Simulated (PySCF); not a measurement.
H$_{3}$AlF$_{2}$O$_{2}$Si, singlet, at a GFN2-xTB geometry (such geometries of metal compounds can be far from the true shape).

The PySCF input:
```python
from pyscf import gto, scf, dft
from pyscf.prop import polarizability

mol = gto.M(
    atom='''
Si   -1.14047489   -0.33044067    0.00852418
F    -1.84598377    0.46358470    1.21998799
F    -1.84240050    0.40073524   -1.24386076
Al    1.24152958   -0.07198253   -0.00086790
O     1.97262094   -1.53250030    0.20593159
O     1.81660105    1.45614753   -0.19861870
H    -1.84357252   -1.61308864    0.03899155
H     2.44626289   -2.34345190    0.32465140
H     2.10575632    2.35042523   -0.31534706
''',
    basis='6-31g',
    verbose=4,
)

mf = dft.RKS(mol)
mf.xc = 'pbe0'
mf.kernel()
alpha = mf.Polarizability().polarizability()[2, 2]
print('alpha_zz =', alpha)
```

**Question.** Estimate the number of basis functions that PySCF with PBE0/6-31G, polarisability returns for this input.

**Answer.** 68

**Question.** Estimate the polarisability along z that PBE0/6-31G, polarisability returns for this input.

**Answer.** 33.5 bohr³

**Question.** Give the dipole moment at the level PBE0/6-31G, polarisability.

**Answer.** 4.88 D

**Question.** What is the computed total energy (PBE0/6-31G, polarisability)?

**Answer.** -883.2864 Eh

**Question.** Roughly what does it cost on one core?

**Answer.** around 19 core-seconds (rough).
